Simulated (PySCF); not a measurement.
HBF, charge +1, singlet, geometry from GFN2-xTB (a state made from the parent by changing its charge). Base run: PBE0/cc-pVDZ, TDA in PySCF.

Input for PySCF:
```python
from pyscf import gto, scf, dft, tdscf

mol = gto.Mole()
mol.atom = '''
    B    -0.00000000   -0.00000000   -0.64034455
    F     0.00000000    0.00000000    0.55728834
    H    -0.00000000   -0.00000000   -1.81387235
'''
mol.basis = 'cc-pvdz'
mol.charge = 1
mol.verbose = 3
mol.build()

mf = dft.RKS(mol)
mf.xc = 'pbe0'
mf.kernel()
td = mf.TDA()
td.nstates = 5
td.kernel()
td.analyze()
```

The base run was repeated with changes; each row names its change, and settings that it needs were set with it.

```csv
change,first excitation (eV),oscillator strength of the first,second (eV)
base,11.45,0.160,11.45
states = triplets,(withheld),-,(withheld)
functional = bhandhlyp,(withheld),(withheld),(withheld)
functional = hf,12.43,0.203,12.43
response = full linear response,11.34,0.134,11.34
functional = b3lyp,11.37,0.152,11.37
functional = lc_wpbe,(withheld),(withheld),(withheld)
functional = pbe,11.07,0.143,11.07
nstates = 10,11.45,0.160,11.45
nstates = 2,11.45,0.160,11.45
guess vectors = 13 for 5 states,11.45,0.160,11.45
```

Fill in the missing entries.


- states = triplets, first excitation (eV): 9.01
- states = triplets, second (eV): 9.01
- functional = bhandhlyp, first excitation (eV): 11.79
- functional = bhandhlyp, oscillator strength of the first: 0.172
- functional = bhandhlyp, second (eV): 11.79
- functional = lc_wpbe, first excitation (eV): 11.60
- functional = lc_wpbe, oscillator strength of the first: 0.162
- functional = lc_wpbe, second (eV): 11.60

An iterative solver can miss low states, so a row lists the states that it found.
